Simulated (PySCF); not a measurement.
**²⁹Si chemical shifts**

PySCF 2.14 calculation with structure optimised with GFN2-xTB and NMR shieldings at PBE0/pcSseg-1/GIAO; one averaged value for each set of equivalent atoms, isolated molecule, no relativistic terms, a single conformation.

Shieldings were converted by a linear fit to measured shifts: ²⁹Si: δ = 279.94 − 0.822σ (rms 8.9 ppm, 72 shifts, 25.8 ppm with the 6 outliers that the fit left out vs TMS, solution or neat liquid). A few per cent of atoms miss by over 2 rms, more outside the fitted compound classes.

**Question.** Give the ²⁹Si shifts of `F[SiH2]C#C[C@H]([SiH3])C1CCC1`, `CN[SiH2]n1cncc1CF`, `C/C(=C\O[SiH3])O[SiH2]CF`, `C=CN(CC(C)C)N[SiH3]`, `CC[C@@H]1O[SiH2]O[C@@H]1C(F)(F)F`.

**Answer.** 
```json
{"compound": "[F:1][SiH2:2][C:3]#[C:4][C@H:5]([SiH3:6])[CH:7]1[CH2:8][CH2:9][CH2:10]1", "environment": "Si2: silicon bonded to C, F, 2 H", "δ (ppm)": "-31.8"}
{"compound": "[F:1][SiH2:2][C:3]#[C:4][C@H:5]([SiH3:6])[CH:7]1[CH2:8][CH2:9][CH2:10]1", "environment": "Si6: silicon bonded to C, 3 H", "δ (ppm)": "-63.5"}
{"compound": "CN[SiH2]n1cncc1CF", "environment": "silicon bonded to 2 N, 2 H", "δ (ppm)": "-38.2"}
{"compound": "[CH3:1]/[C:2](=[CH:3]\\[O:4][SiH3:5])[O:6][SiH2:7][CH2:8][F:9]", "environment": "Si7: silicon bonded to C, O, 2 H", "δ (ppm)": "-36.0"}
{"compound": "[CH3:1]/[C:2](=[CH:3]\\[O:4][SiH3:5])[O:6][SiH2:7][CH2:8][F:9]", "environment": "Si5: silicon bonded to O, 3 H", "δ (ppm)": "-36.6"}
{"compound": "C=CN(CC(C)C)N[SiH3]", "environment": "silicon bonded to N, 3 H", "δ (ppm)": "-58.1"}
{"compound": "CC[C@@H]1O[SiH2]O[C@@H]1C(F)(F)F", "environment": "silicon bonded to 2 O, 2 H, in a 5-membered ring", "δ (ppm)": "-7.3"}
```

**Question.** Order these by ²⁹Si shift, lowest first.
A. CC[C@@H]1O[SiH2]O[C@@H]1C(F)(F)F
B. C=CCN(CC)N(C)[SiH3]
C. C[C@@H]1CCCN(C)N1[SiH3]
D. C=C([SiH2]N)N(C)CCC

**Answer.** C (-60.3 ppm, silicon bonded to N, 3 H), B (-41.6 ppm, silicon bonded to N, 3 H), D (-33.4 ppm, silicon bonded to C, N, 2 H), A (-7.3 ppm, silicon bonded to 2 O, 2 H, in a 5-membered ring).

Cost: 9 timed runs behind this (PBE0/pcSseg-1 NMR shielding; inputs of 20 to 25 atoms) took 48 s to 3.8 min of wall time each (median 96 s), on one thread of various Arm Neoverse and Intel Xeon processors (where recorded). Some hosts were shared with other jobs.
